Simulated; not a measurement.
Cl2O2W, triplet, at a GFN2-xTB geometry (such geometries of metal compounds can be far from the true shape) (the triplet is an excited state: tungsten(VI) is d0 here, and the ground state is a closed-shell singlet) (core potentials on W).

The program was given this input:
Input:
```yaml
crystal:
  periodic: [false, false, false]
  atoms:
    - {symbol: W, position_ang: [0.37433821, -0.07415431, 0.12270466]}
    - {symbol: O, position_ang: [1.49271735, -0.62827810, -1.01392940]}
    - {symbol: O, position_ang: [0.74820365, 0.18436419, 1.74848290]}
    - {symbol: Cl, position_ang: [-0.97950147, 1.60541944, -0.73627097]}
    - {symbol: Cl, position_ang: [-1.70452181, -1.07372945, -0.14352742]}
basis:
  gaussian:
    orbitals: def2-SVPD
hamiltonian:
  xc: pbe
magnetization: {spin_polarized: true, initial_magnetization: 2}
```

Task: Give the <S^2> at the level PBE/def2-SVPD.

Result: 2.003

Task: Give the number of basis functions at the level PBE/def2-SVPD.

Result: 135

Task: Predict the total energy from PBE/def2-SVPD.

Result: -1137.1723 Eh

Task: Roughly what does it cost on one core?

Result: around 50 core-seconds (rough).
